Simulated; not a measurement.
All-electron atom: Am XLI in [Kr] 4d10 4f9.

All-electron calculation, non-relativistic Kohn-Sham, LB94 model potential, spin-polarised, spherical densities, point nucleus; open shells are filled with parallel spins first (spin-orbit coupling, left out, can overturn this in heavy ions); relativity is left out, which matters for an element this heavy. Program: a radial shooting solver on a logarithmic mesh with Libxc functionals.

Energy parts (hartree):
| part | energy |
|---|---|
| kinetic | 26835.4698 |
| electron-nucleus | -60453.8382 |
| Hartree | 7202.0133 |
(The LB94 potential has no energy functional, so no total or exchange-correlation energy is given.)

Orbitals (lengths in bohr, moments of r in powers of bohr; r(90%) holds 90 % of the orbital's charge):
orbital  occ.  eigenvalue (hartree)  r(90%)  <1/r>
1s up       1             -4011.250  0.0282  94.48
1s down     1             -4011.250  0.0282  94.48
2s up       1             -746.7929   0.102  22.44
2s down     1             -746.8072   0.102  22.44
2p up       3             -725.4808  0.0902  22.51
2p down     3             -725.4911  0.0902  22.51
3s up       1             -230.8476   0.239  8.902
3s down     1             -230.7407   0.238  8.910
3p up       3             -220.3478   0.231  8.873
3p down     3             -220.2623   0.231  8.880
3d up       5             -200.7152   0.207  8.824
3d down     5             -200.6764   0.206  8.829
4s up       1             -95.75150   0.479  4.198
4s down     1             -95.42477   0.479  4.189
4p up       3             -90.82204   0.480  4.140
4p down     3             -90.49088   0.480  4.131
4d up       5             -81.70174   0.477  4.027
4d down     5             -81.36078   0.478  4.020
4f up       7             -69.38868   0.454  3.854
4f down     2             -69.05718   0.455  3.854

The highest occupied level is 4f down at -1879.1 eV. For comparison, the ionisation energy in NIST's Atomic Spectra Database is 1820 eV (theoretical). In exact Kohn-Sham theory the highest level is minus the ionisation energy; the functional's error, spin-orbit coupling or QED terms that a run lacks, the filling of open shells and the uncertainty of a tabulated value can all part the two.

Cost: the calculation behind this needed 0.17 s of wall time on one thread (processor not recorded).
